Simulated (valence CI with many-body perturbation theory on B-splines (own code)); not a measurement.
# Rf⁴⁰⁺: one-electron terms

Level of theory: relativistic CI+MBPT: four valence electrons over a frozen Dirac-Fock core [Kr] 4d10 4f14, a basis of 11 s, 11 p, 9 d, 7 f, 5 g, 2 h, 1 i functions for each j, with the one-electron correlation potential Σ1 (screened to all orders), the two-electron term Σ2, the three-electron term Σ3, Breit, model QED; selected single and double excitations, second order for the rest (own B-spline code, finite nucleus).

No measured spectrum was set against this ion. As an estimate, large intervals hold to a few tenths of a per cent, small ones and those within an open d or f shell to about a per cent. The list stops below the first excitations out of the core. The start configuration was taken from a lighter ion of the sequence.

These are the spectroscopic orbitals of the CI (the correlating ones are not listed), shaped by the core and the other valence electrons. h is the expectation value of the core's Dirac-Fock operator, without the valence repulsion; Σ1 is computed up to l = 3 at one energy for each symmetry, that of its lowest orbital but kept below the first core excitation, so for empty shells it is not the orbital's own correlation shift; Breit and QED include the response of the core.

```tsv
Orbital	h (hartree)	Σ1 (cm⁻¹)	Breit (cm⁻¹)	QED (cm⁻¹)	⟨r⟩ (bohr)
5s1/2	-69.54	-27224	16898	12889	0.4900
6s1/2	-42.822	-9486	7754	5993	0.7969
7s1/2	-29.122	-4600	4143	3272	1.177
8s1/2	-21.109	-2642	2517	1996	1.629
5p1/2	-66.036	-27619	25648	2264	0.4959
6p1/2	-41.031	-9670	11826	1053	0.8134
7p1/2	-28.093	-4782	6370	587	1.202
8p1/2	-20.463	-2774	3914	362	1.662
5p3/2	-59.776	-20159	11341	2489	0.5512
6p3/2	-37.978	-7781	5482	1213	0.8814
7p3/2	-26.355	-4015	3621	692	1.283
8p3/2	-19.378	-2386	2261	433	1.757
5d3/2	-54.418	-18278	9226	-438	0.5646
6d3/2	-35.182	-7522	4620	-212	0.9113
7d3/2	-24.714	-4025	2685	-121	1.328
5d5/2	-53.288	-16760	6084	47.9	0.5784
6d5/2	-34.606	-7014	3034	30.3	0.9277
7d5/2	-24.377	-3775	1808	19.6	1.348
5f5/2	-46.776	-14914	3137	-485	0.5928
6f5/2	-31.257	-6586	1702	-255	0.9630
5f7/2	-46.465	-14274	1558	-277	0.5980
6f7/2	-31.091	-6288	802	-145	0.9691
5g7/2	-40.397		774	-119	0.5953
5g9/2	-40.352		21.7	-62.3	0.5969
```

Among the shells of the start configuration 5s2 5p2, Σ1 is largest in size for 5p1/2, where it is 0.19 % of h.

Lowest root of each symmetry, sizes in configuration state functions:

```
J  Parity  Roots  Reference  Variational  Second order  Change by selected CI (cm⁻¹)  Change by second order (cm⁻¹)
0    even      2         33         4377         44691                         -7218                             -3
1    even      2         65        11443        122082                         -6019                             -9
2    even      2         95        12067        197235                         -6585                            -12
1     odd      2         63        12255        150788                         -7366                            -11
2     odd      3         76        19278        170047                         -5767                            -10
```

Cost: the run behind this took 96 s of wall time on one thread of Arm Neoverse V1. The host was shared, so the time is rough.
